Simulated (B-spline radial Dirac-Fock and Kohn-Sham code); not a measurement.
Electron momentum distribution of Bk: Compton profiles

System: the Bk atom, configuration [Rn] 5f9 6d2 (an excited configuration).

The computed values come from a radial finite-basis atomic code: the impulse approximation on configuration-average Dirac-Fock orbitals. pz is in atomic units of momentum; subshell profiles are per electron, for a selection of subshells; open shells are spread over both j values by their weights.

```csv
pz,J total,J 2p1/2,J 2p3/2,J 4f7/2,J 6d5/2
0,11.68,0.0117,0.0143,0.0433,0.829
0.2,11.58,0.0117,0.0143,0.0433,0.809
0.3,11.33,0.0117,0.0143,0.0433,0.726
0.4,10.92,0.0117,0.0143,0.0433,0.587
0.5,10.45,0.0117,0.0143,0.0433,0.442
0.6,9.975,0.0117,0.0143,0.0433,0.322
0.8,9.069,0.0117,0.0143,0.0433,0.165
1,8.248,0.0117,0.0143,0.0433,0.0851
1.2,7.540,0.0117,0.0143,0.0433,0.0442
1.4,6.959,0.0117,0.0143,0.0433,0.0230
1.6,6.493,0.0117,0.0143,0.0433,0.0120
1.8,6.114,0.0117,0.0143,0.0433,0.00640
2,5.790,0.0117,0.0143,0.0433,0.00370
2.5,5.065,0.0117,0.0143,0.0433,0.00193
3,4.369,0.0117,0.0143,0.0433,0.00186
4,3.200,0.0117,0.0143,0.0429,0.00131
5,2.497,0.0117,0.0143,0.0420,0.000572
7,1.828,0.0117,0.0142,0.0370,0.000134
10,1.170,0.0116,0.0141,0.0245,0.000104
15,0.5856,0.0112,0.0132,0.00845,1.72e-05
20,0.3371,0.0104,0.0117,0.00248,9.48e-06
30,0.1376,0.00792,0.00778,0.000221,5.35e-06
40,0.06699,0.00530,0.00439,2.53e-05,1.60e-06
60,0.02227,0.00201,0.00118,< 1e-6,< 1e-6
100,0.005450,0.000317,0.000102,< 1e-6,< 1e-6
```

J(0) = 11.68. The 6p3/2 subshell gives the largest part, 15 %.

Mean momentum ⟨p⟩ by subshell (a.u.): 1s1/2 124, 2s1/2 43.9, 2p1/2 56.7, 2p3/2 44.0, 3s1/2 21.5, 3p1/2 25.6, 3p3/2 21.8, 3d3/2 26.2, 3d5/2 25.1, 4s1/2 11.6, 4p1/2 13.0, 4p3/2 11.5, 4d3/2 13.0, 4d5/2 12.5, 4f5/2 13.8, 4f7/2 13.6, 5s1/2 5.89, 5p1/2 6.36, 5p3/2 5.62, 5d3/2 5.74, 5d5/2 5.52, 5f5/2 4.32, 5f7/2 4.18, 6s1/2 2.43, 6p1/2 2.46, 6p3/2 2.01, 6d3/2 0.929, 6d5/2 0.868.
